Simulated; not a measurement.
Neutral livermorium, configuration [Rn] 5f14 6d10 7s2 7p4 (a chosen configuration; the ground configuration is not known). Method: Dirac Kohn-Sham, LDA (Slater exchange, VWN5 correlation), spin-unpolarised, spherical densities, finite nucleus; open shells are shared between the two j in proportion to 2j + 1; Fermi nuclear charge, rms radius 6.12 fm (estimated from 0.836 A^(1/3) + 0.57 fm); computed with a radial shooting solver on a logarithmic mesh with Libxc functionals.

Spin-orbit splittings of the eigenvalues, e(l+1/2) - e(l-1/2), with zeta = 2 splitting/(2l+1) and mean radii in bohr:

| shell | occ. | splitting (eV) | zeta (eV) | <r> j=l-1/2 | <r> j=l+1/2 |
|---|---|---|---|---|---|
| 2p | 6 | 13300 | 8869 | 0.02865 | 0.04281 |
| 3p | 6 | 3237 | 2158 | 0.09195 | 0.1172 |
| 3d | 10 | 526.4 | 210.5 | 0.09965 | 0.1063 |
| 4p | 6 | 933.5 | 622.3 | 0.2097 | 0.2554 |
| 4d | 10 | 144.4 | 57.76 | 0.2463 | 0.2581 |
| 4f | 14 | 43.00 | 12.29 | 0.2369 | 0.2423 |
| 5p | 6 | 275.5 | 183.7 | 0.4268 | 0.5147 |
| 5d | 10 | 37.90 | 15.16 | 0.5397 | 0.5648 |
| 5f | 14 | 8.546 | 2.442 | 0.6348 | 0.6497 |
| 6p | 6 | 62.99 | 41.99 | 0.8899 | 1.108 |
| 6d | 10 | 5.616 | 2.246 | 1.360 | 1.454 |
| 7p | 4 | 6.449 | 4.299 | 2.340 | 3.340 |

Time and hardware: the calculation behind this took 0.22 s of wall time on one thread (processor not recorded).
